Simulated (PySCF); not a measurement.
**Working out the ionisation energy of At**

At [Xe] 4f14 5d10 6s2 6p5 (2P) → At⁺ [Xe] 4f14 5d10 6s2 6p4 (3P). All numbers are calculated (PySCF 2.14, the spin-free X2C one-electron Hamiltonian (Gaussian nucleus), in ANO-RCC-VTZP (8s7p5d3f2g, 93 functions)). Frozen: [Kr] 4d10 4f14. Energies in hartree (1 hartree = 27.21139 eV):

| part | At (lower) | At⁺ (upper) |
| --- | --- | --- |
| UHF | -22866.180069 | -22865.849284 |
| CCSD correlation | -0.689305 | -0.656640 |
| (T) | -0.017467 | -0.015512 |

**Question.** What does Hartree-Fock give?

**Answer.** (-22865.849284) − (-22866.180069) = 0.330785 hartree = 9.001 eV.

**Question.** What do CCSD and CCSD(T) give?

**Answer.** The CCSD correlation energies differ by 0.032665 hartree = 0.889 eV and the triples by 0.001955 hartree = 0.053 eV, so CCSD gives 9.890 eV and CCSD(T) 9.943 eV.

Reference: 9.318 eV (measured; NIST Atomic Spectra Database, ionization energies), between the lowest levels; spin-orbit coupling is absent from the calculation.

What remains against the reference includes basis incompleteness, the frozen core and higher excitations.
